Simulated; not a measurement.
Ga(F)2(vinyl) (C2H3F2Ga), SMILES [F][Ga]([CH]=C)[F].

Geometry optimised at TPSSh-D3(BJ)/def2-SVP. The structure was generated by enumeration; whether it is a known compound was not checked. Other conformers were not sampled.

Two levels are set side by side: PBE/def2-SVPD and PBE0/def2-SVPD. Energy differences of separate SCF runs at the same geometry; the states with an electron removed or added have multiplicity 2 and 2. Differences are taken from unrounded values.

```tsv
quantity	PBE0	PBE	PBE minus PBE0
vertical ionisation energy (eV)	11.27	11.10	-0.16
vertical singlet–triplet gap (eV)	3.98	4.15	0.17
```
